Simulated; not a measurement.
The numbers below are computed, except where a source is named.
Orbital eigenvalues (eV) of the astatine ion At3+, [Hg] 6p2, at several levels of relativity; Dirac values are averaged over j with weights 2j + 1. Spin-unpolarised spherical Kohn-Sham, PBEsol, point nucleus unless stated (finite: rms radius 5.5391 fm), a radial shooting solver on a logarithmic mesh with Libxc functionals. A level marked "c x" has the speed of light scaled by that factor and shares open shells by 2j + 1; other Dirac levels either fill j = l - 1/2 first or share by 2j + 1.

shell       non-rel.  scalar-rel.  Dirac, 2j+1 shares  Dirac, low j first  change of magnitude, last against first (%)
3d           -2834.0      -2817.3             -2808.9             -2807.7                                        -0.93
4s           -841.57      -1029.3             -1026.0             -1024.8                                       +21.78
4p           -731.53      -787.60             -796.32             -795.15                                        +8.70
4d           -527.57      -518.96             -517.38             -516.22                                        -2.15
4f           -248.87      -224.99             -224.12             -222.95                                       -10.41
5s           -177.91      -216.82             -216.13             -214.98                                       +20.84
5p           -139.02      -147.03             -148.95             -147.81                                        +6.32
5d           -73.939      -69.620             -69.446             -68.371                                        -7.53
6s           -41.611      -47.403             -47.295             -46.549                                       +11.87
6p           -31.887      -32.377             -32.647             -32.032                                        +0.45
7s (empty)   -16.066      -17.443             -17.419             -17.121                                        +6.56
5f (empty)   -14.999      -13.243             -13.232             -12.709                                       -15.26

Timing: 4 timed runs behind this needed 0.13 to 0.19 s of wall time each, on one thread (processor not recorded).
